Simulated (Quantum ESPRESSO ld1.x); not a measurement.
The numbers below are computed, except where a source is named.
Question: Species: Md20+. Configuration: [Hg] 5f1. Code: ld1.x of Quantum ESPRESSO 7.5. Model: Dirac Kohn-Sham, relativistic LDA (MacDonald-Vosko exchange, VWN5 correlation), spin-unpolarised, spherical densities, point nucleus; open shells fill j = l - 1/2 first.

Spin-orbit splittings of the eigenvalues, e(l+1/2) - e(l-1/2), with zeta = 2 splitting/(2l+1) and mean radii in bohr:

| shell | occ. | splitting (eV) | zeta (eV) | <r> j=l-1/2 | <r> j=l+1/2 |
|---|---|---|---|---|---|
| 2p | 6 | ? | ? | 0.03899 | 0.05048 |
| 3p | 6 | 1434 | 955.7 | 0.1193 | 0.1398 |
| 3d | 10 | 274.6 | 109.8 | 0.1198 | 0.1257 |
| 4p | 6 | 393.6 | 262.4 | 0.2716 | 0.3104 |
| 4d | 10 | 69.97 | 27.99 | 0.3032 | 0.3142 |
| 4f | 14 | 19.79 | 5.653 | 0.2952 | 0.3003 |
| 5p | 6 | 110.2 | 73.47 | 0.5609 | 0.6316 |
| 5d | 10 | 17.91 | 7.164 | 0.6682 | 0.6882 |
| 5f | 1 | 4.101 | 1.172 | 0.7669 | 0.7762 |

Estimate the 2p splitting.

Answer: 6061 eV (zeta = 4041 eV).

Cost: the run behind this took 0.88 s on one thread of Intel Xeon at 2.6 GHz. The host was shared with other jobs.
